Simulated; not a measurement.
**Molecular dynamics of CH₁₁BN₂Si₂**

input.yaml

```yaml
crystal:
  periodic: [false, false, false]
  atoms:
    - { symbol: C, position_ang: [1.583877, -2.027527, -0.040976] }
    - { symbol: "N", position_ang: [1.103805, -0.831306, -0.794386] }
    - { symbol: B, position_ang: [0.18357, 0.123564, -0.399449] }
    - { symbol: Si, position_ang: [-0.208937, 1.589915, -1.643483] }
    - { symbol: Si, position_ang: [-0.69179, 0.000679, 1.355186] }
    - { symbol: "N", position_ang: [-1.762838, 1.395988, 1.574435] }
    - { symbol: H, position_ang: [1.053153, -2.087961, 0.918497] }
    - { symbol: H, position_ang: [2.667078, -1.954625, 0.153846] }
    - { symbol: H, position_ang: [1.39141, -2.949175, -0.615072] }
    - { symbol: H, position_ang: [1.573982, -0.773364, -1.724218] }
    - { symbol: H, position_ang: [0.268463, 2.853847, -1.146429] }
    - { symbol: H, position_ang: [-1.623232, 1.729965, -1.875094] }
    - { symbol: H, position_ang: [0.411527, 1.376065, -2.927002] }
    - { symbol: H, position_ang: [0.239789, 0.034331, 2.456156] }
    - { symbol: H, position_ang: [-1.407545, -1.253352, 1.499154] }
    - { symbol: H, position_ang: [-2.334877, 1.312699, 2.444975] }
    - { symbol: H, position_ang: [-2.466335, 1.460059, 0.804159] }
basis:
  gaussian: { orbitals: STO-3G }
hamiltonian:
  xc: cam_b3lyp
  dispersion: d4
md:
  timestep: 0.5
  n_steps: 197
  ensemble: nvt_langevin
  temperature: 400.0
  initial_velocities: maxwell_boltzmann
  seed: 373540
  friction: 0.05
```

Run as:

```bash
$ dft run input.yaml --threads 1 --pin off --max-ram 2048MiB --backend cpu --events-out ev --progress --plain --runs-dir out
```

It starts from a relaxed structure.

Output, in part (step lines, the closing report, with atoms numbered from 0):

```
md step     0: t =     0.00 fs  T =   376.5 K  F+E_penalty+E_count = -20382.11090706 eV  E_kin = 0.827264 eV  (22 SCF iters)
[... lines left out ...]
Total energy: -20381.33090370 eV, -749.0000957487 hartree
Atom 0 at     1.668107    -1.829465    -0.346045 Å, force    -2.431864    -0.629197     2.296426 eV/Å
Atom 1 at     0.826619    -0.735841    -0.950565 Å, force     0.830115    -0.201937     0.484717 eV/Å
Atom 2 at    -0.043982     0.153821    -0.338053 Å, force    -0.245090    -1.398103     0.488485 eV/Å
Atom 3 at    -0.261611     1.768366    -1.336379 Å, force    -1.496267    -0.866047    -2.076733 eV/Å
Atom 4 at    -0.704532    -0.003423     1.517402 Å, force     1.362649     0.823769    -0.787185 eV/Å
Atom 5 at    -1.467471     1.528062     1.760259 Å, force     0.140317     0.201447    -0.006341 eV/Å
Atom 6 at     1.532997    -1.754469     0.814829 Å, force     1.113107    -0.042948    -2.410952 eV/Å
Atom 7 at     2.668364    -1.818902    -0.761065 Å, force     0.989127     0.617743     0.428279 eV/Å
Atom 8 at     1.293735    -2.835771    -0.610646 Å, force    -0.382393     0.071005    -0.124681 eV/Å
Atom 9 at     1.218837    -0.491443    -1.878336 Å, force    -0.008551     0.074872    -0.412844 eV/Å
Atom 10 at     0.490640     2.699660    -0.674861 Å, force     0.842602     1.872206     1.013542 eV/Å
Atom 11 at    -1.621388     2.214561    -1.668446 Å, force     0.733762    -0.041854     0.357770 eV/Å
Atom 12 at     0.445820     1.558820    -2.586943 Å, force    -0.277587     0.142226     0.065268 eV/Å
Atom 13 at     0.441208    -0.051477     2.379035 Å, force     0.205027     0.159359     0.263420 eV/Å
Atom 14 at    -1.451612    -1.094932     1.990145 Å, force    -0.849323    -1.039808    -0.038031 eV/Å
Atom 15 at    -1.680909     1.811012     2.724413 Å, force    -0.442119     0.214046     0.145299 eV/Å
Atom 16 at    -2.210240     1.808954     1.097977 Å, force    -0.083514     0.043219     0.313562 eV/Å
Dipole moment:     0.100017    -0.388483    -0.147922 e Å
```

The steps, from the saved trajectory:

| time (fs) | T (K) | potential energy less start (eV) |
| --- | --- | --- |
| 0 | 376 | 0.000 |
| 3 | 212 | 0.382 |
| 6 | 245 | 0.352 |
| 9 | 281 | 0.521 |
| 12 | 398 | 0.454 |
| 15 | 347 | 0.583 |
| 18 | 372 | 0.665 |
| 21 | 440 | 0.527 |
| 24 | 406 | 0.648 |
| 27 | 280 | 0.729 |
| 30 | 360 | 0.522 |
| 33 | 349 | 0.588 |
| 36 | 338 | 0.537 |
| 39 | 411 | 0.425 |
| 42 | 321 | 0.519 |
| 45 | 358 | 0.468 |
| 48 | 350 | 0.574 |
| 51 | 394 | 0.540 |
| 54 | 377 | 0.603 |
| 57 | 362 | 0.590 |
| 60 | 327 | 0.530 |
| 63 | 398 | 0.588 |
| 66 | 435 | 0.461 |
| 69 | 333 | 0.799 |
| 72 | 301 | 0.712 |
| 75 | 299 | 0.681 |
| 78 | 364 | 0.696 |
| 81 | 465 | 0.731 |
| 84 | 449 | 0.644 |
| 87 | 415 | 0.653 |
| 90 | 244 | 0.870 |
| 93 | 371 | 0.701 |
| 96 | 346 | 0.724 |

The run went to its last step. A run of 0.099 ps of so small a system gives no equilibrium averages. Limits of this set-up: minimal basis.

The same pairs are bonded in the first frame and the last. Pairs count as bonded within 1.25 times the sum of covalent radii (0.12 Å more for H–H).

Last frame:

```xyz
17
Properties=species:S:1:pos:R:3
C 1.668 -1.829 -0.346
N 0.827 -0.736 -0.951
B -0.044 0.154 -0.338
Si -0.262 1.768 -1.336
Si -0.705 -0.003 1.517
N -1.468 1.528 1.760
H 1.533 -1.754 0.815
H 2.668 -1.819 -0.761
H 1.294 -2.836 -0.611
H 1.219 -0.491 -1.878
H 0.491 2.700 -0.675
H -1.621 2.215 -1.668
H 0.446 1.559 -2.587
H 0.441 -0.051 2.379
H -1.452 -1.095 1.990
H -1.681 1.811 2.724
H -2.210 1.809 1.098
```

Time of the run: 23 min on 1 thread of Intel(R) Xeon(R) Platinum 8259CL CPU @ 2.50GHz (Skylake/Cascade Lake), with other jobs on the host, peak memory 0.18 GiB.
